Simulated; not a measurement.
The numbers below are computed, except where a source is named.
Ionisation ladder of argon, from Ar5+ to Ar8+. Each ion is in the ground configuration listed by NIST, and IE = E(next ion) - E(this ion). Code: a radial shooting solver on a logarithmic mesh with Libxc functionals. Model: scalar-relativistic Kohn-Sham, PBE, spin-polarised, spherical densities, point nucleus; open shells are filled with parallel spins first.

species,configuration,E (hartree),"IE, Delta-SCF (eV)",-e(HOMO) (eV),HOMO,<r> HOMO (bohr),"IE, NIST (eV)",kind,error (eV)
Ar5+,[Ne] 3s2 3p1,-521.21619,91.038,82.919,3p up,1.28,91.29,exp.,-0.252
Ar6+,[Ne] 3s2,-517.87060,124.32,116.06,3s,1.19,124.4,semi-emp.,-0.1
Ar7+,[Ne] 3s1,-513.30179,144.43,135.88,3s up,1.15,143.46,semi-emp.,+1.0
Ar8+,[Ne],-507.99391,423.32,395.36,2p,0.370,422.6,semi-emp.,+0.7

Reference values: NIST Atomic Spectra Database (exp. = measured, semi-emp. = semi-empirical, theory = theoretical value adopted there). The ionisation energy per charge of the ion left behind rises most, in proportion, at Ar8+ ([Ne]), from 18.054 to 47.036 eV. Against the entries that are not theoretical the mean signed error is +0.1 % and the largest +0.7 %. Open shells are spherical and high-spin; term and fine-structure splittings are not resolved.

Time and hardware: 5 timed runs behind this took 0.09 to 4.1 s of wall time each (median 0.11 s), on one thread (processor not recorded).
